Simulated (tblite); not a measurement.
Compound: C7H8N (doublet state).
Bonds: N1–C2, C2–C3, C3–C4 (aromatic), C4–C5 (aromatic), C5–C6 (aromatic), C6–C7 (aromatic), C7–C8 (aromatic), C3–C8 (aromatic). Hydrogens: H9, H10 on N1; H11 on C2; H12 on C4; H13 on C5; H14 on C6; H15 on C7; H16 on C8.
Bond orders are those of one Lewis drawing.

Computed with GFN2-xTB (tblite), gas phase: L-BFGS steps from a force-field or distance-geometry start until the largest atomic force falls under 0.01 eV/Å.

Step 42: E = -596.4097 eV
```
atom  x, y, z in Å  |  force x, y, z in eV/Å
N1      2.7985   -0.2047   -0.5712   -0.015   0.006   0.025
C2      1.6601   -0.8707   -0.1788   -0.061  -0.026   0.016
C3      0.3793   -0.3292   -0.0777    0.030   0.005   0.025
C4     -0.6876   -1.1664    0.3512    0.058   0.016  -0.014
C5     -1.9521   -0.6738    0.5385    0.024   0.000   0.035
C6     -2.2353    0.6669    0.2967    0.032   0.026  -0.012
C7     -1.2172    1.5053   -0.1433    0.074   0.019  -0.001
C8      0.0597    1.0335   -0.3309    0.046  -0.056  -0.005
H9      3.6731   -0.5991   -0.2585   -0.046   0.031  -0.042
H10     2.7558    0.8003   -0.5202    0.006   0.077  -0.023
H11     1.8010   -1.9231    0.0132   -0.027  -0.029   0.000
H12    -0.4788   -2.2093    0.5411    0.017  -0.008   0.012
H13    -2.7307   -1.3292    0.8979   -0.072  -0.039  -0.038
H14    -3.2318    1.0500    0.4451   -0.032   0.020   0.014
H15    -1.4289    2.5497   -0.3277   -0.014  -0.006  -0.034
H16     0.8275    1.7088   -0.6868   -0.021  -0.035   0.040
```

Step 43: E = -596.4109 eV
```
atom  x, y, z in Å  |  force x, y, z in eV/Å
N1      2.7946   -0.2040   -0.5798   -0.055   0.054   0.050
C2      1.6600   -0.8720   -0.1759    0.011  -0.011   0.004
C3      0.3802   -0.3310   -0.0730    0.009  -0.016   0.010
C4     -0.6879   -1.1669    0.3526    0.025   0.000   0.020
C5     -1.9526   -0.6735    0.5374    0.014  -0.001   0.021
C6     -2.2342    0.6675    0.2946    0.017   0.009  -0.008
C7     -1.2138    1.5053   -0.1405    0.043   0.008   0.000
C8      0.0614    1.0304   -0.3274    0.042  -0.027   0.011
H9      3.6707   -0.5945   -0.2678   -0.023   0.026  -0.038
H10     2.7483    0.8023   -0.5260    0.015   0.018  -0.034
H11     1.8077   -1.9218    0.0238   -0.044  -0.036  -0.007
H12    -0.4812   -2.2096    0.5442    0.024  -0.021   0.011
H13    -2.7343   -1.3287    0.8919   -0.055  -0.031  -0.039
H14    -3.2322    1.0498    0.4362   -0.029   0.024   0.023
H15    -1.4232    2.5500   -0.3229   -0.015   0.007  -0.041
H16     0.8290    1.7056   -0.6787    0.023  -0.004   0.018
```

Step 44: E = -596.4118 eV
```
atom  x, y, z in Å  |  force x, y, z in eV/Å
N1      2.7906   -0.2005   -0.5818   -0.030   0.093   0.048
C2      1.6606   -0.8733   -0.1747    0.009  -0.010   0.008
C3      0.3808   -0.3337   -0.0697   -0.002  -0.031  -0.003
C4     -0.6884   -1.1680    0.3539   -0.004  -0.021   0.044
C5     -1.9530   -0.6729    0.5382   -0.010  -0.006   0.010
C6     -2.2324    0.6687    0.2942   -0.009  -0.004   0.001
C7     -1.2104    1.5048   -0.1399    0.011   0.001   0.002
C8      0.0631    1.0264   -0.3264    0.023   0.006   0.023
H9      3.6688   -0.5898   -0.2751   -0.009   0.023  -0.036
H10     2.7425    0.8063   -0.5228    0.013  -0.020  -0.038
H11     1.8129   -1.9221    0.0252   -0.049  -0.045  -0.007
H12    -0.4839   -2.2110    0.5460    0.027  -0.023   0.010
H13    -2.7384   -1.3277    0.8886   -0.018  -0.009  -0.044
H14    -3.2312    1.0517    0.4335   -0.006   0.019   0.023
H15    -1.4190    2.5496   -0.3232   -0.008   0.005  -0.042
H16     0.8299    1.7005   -0.6774    0.062   0.022   0.000
```

Question: Estimate the geometry and energy of step 45. (The exact step hangs on the optimiser's Hessian estimate; all steps are aligned on step 44, rigid shifts and turns removed.)

Answer: E = -596.4126 eV, largest force 0.103 eV/Å
```
atom  x, y, z in Å  |  force x, y, z in eV/Å
N1      2.7869   -0.1961   -0.5824   -0.030   0.086   0.049
C2      1.6611   -0.8745   -0.1723    0.033  -0.005  -0.002
C3      0.3814   -0.3366   -0.0660   -0.021  -0.029  -0.008
C4     -0.6890   -1.1694    0.3560   -0.037  -0.029   0.059
C5     -1.9537   -0.6727    0.5391   -0.020  -0.004  -0.006
C6     -2.2312    0.6697    0.2937   -0.015  -0.016   0.012
C7     -1.2070    1.5044   -0.1392   -0.025  -0.011   0.004
C8      0.0652    1.0228   -0.3249    0.004   0.040   0.030
H9      3.6669   -0.5856   -0.2826    0.010   0.023  -0.032
H10     2.7382    0.8110   -0.5217    0.006  -0.048  -0.034
H11     1.8168   -1.9234    0.0255   -0.047  -0.031  -0.007
H12    -0.4859   -2.2129    0.5479    0.024  -0.019   0.010
H13    -2.7430   -1.3271    0.8844    0.013   0.008  -0.045
H14    -3.2307    1.0541    0.4317    0.022   0.009   0.018
H15    -1.4154    2.5491   -0.3245    0.002  -0.002  -0.040
H16     0.8317    1.6962   -0.6761    0.080   0.030  -0.006
```

The energy changes by -0.0009 eV. The first-order estimate −F·Δx gives -0.0012 eV and the mean of the old and new forces, exact on a quadratic surface, -0.0009 eV. The step makes an angle of 70° with the force vector and moves no atom by more than 0.009 Å.

What follows is the cost of the whole relaxation. The run took 0.27 s wall on one thread of an Arm Neoverse V2, shared host with 96 logical CPUs at a one-minute load of 32.
